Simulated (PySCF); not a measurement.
**Spin states and ions at one geometry of Hg(NC)2**

PySCF 2.14.0, RKS BP86, Hg def2-SVP with ECP60, N def2-SVP, C def2-SVP; non-relativistic Hamiltonian with scalar-relativistic core potentials where named; density fitting; no spin-orbit coupling; singlets restricted, open shells unrestricted. The geometry is relaxed for charge 0, singlet, vacuum:

```xyz
5

Hg    0.0000    0.0000    0.0000
N     0.0000    0.0000    1.9743
C     0.0000    0.0000    3.1679
N     0.0000    0.0000   -1.9743
C     0.0000    0.0000   -3.1679
```

Energies count from the relaxed state; an electron taken off or put on is at rest in vacuum. Charges and spins are Mulliken's.

```json
{"state": "charge 0, singlet, vacuum", "energy (eV)": "0.00", "spin squared": "0.00", "charge on Hg1 (e)": "0.66", "spin on Hg1 (e)": "0.00", "dipole about the centre of mass (D)": "0.00"}
{"state": "charge +1, doublet, vacuum", "energy (eV)": "10.28", "spin squared": "0.76", "charge on Hg1 (e)": "0.87", "spin on Hg1 (e)": "-0.01", "dipole about the centre of mass (D)": "0.00"}
{"state": "charge -1, doublet, vacuum", "energy (eV)": "-0.19", "spin squared": "0.75", "charge on Hg1 (e)": "-0.03", "spin on Hg1 (e)": "0.75", "dipole about the centre of mass (D)": "0.00"}
```

Question: What does the state charge 0, triplet, vacuum give?

Answer: energy (eV) 4.98, spin squared 2.02, charge on Hg1 (e) 0.38, spin on Hg1 (e) 0.45, dipole about the centre of mass (D) 0.00.

With an electron taken off (doublet) the charges change, summed by element, by Hg +0.21 e, N +0.12 e, C +0.68 e. The vertical ionisation energy is 10.28 eV, against −ε(HOMO) = 7.39 eV of the relaxed state. The level lies 2.9 eV too high, as is usual for semilocal functionals and global hybrids, which keep a self-interaction error.

With an electron put on (doublet) the charges change, summed by element, by Hg -0.69 e, N +0.09 e, C -0.40 e. The vertical electron affinity is 0.19 eV, against −ε(LUMO) = 2.88 eV of the relaxed state. The basis has no diffuse functions, which an added electron needs. The added electron's level lies above zero.

Open shells may have lower solutions than those found. Hard to converge, so the more doubtful: charge 0, triplet, vacuum.

Run times: 5 timed runs behind this (inputs of 5 atoms) needed 2.7 to 18 s of wall time each (median 6.5 s), on 2 threads of Arm Neoverse V1. The hosts were shared with other jobs, which can slow a run.
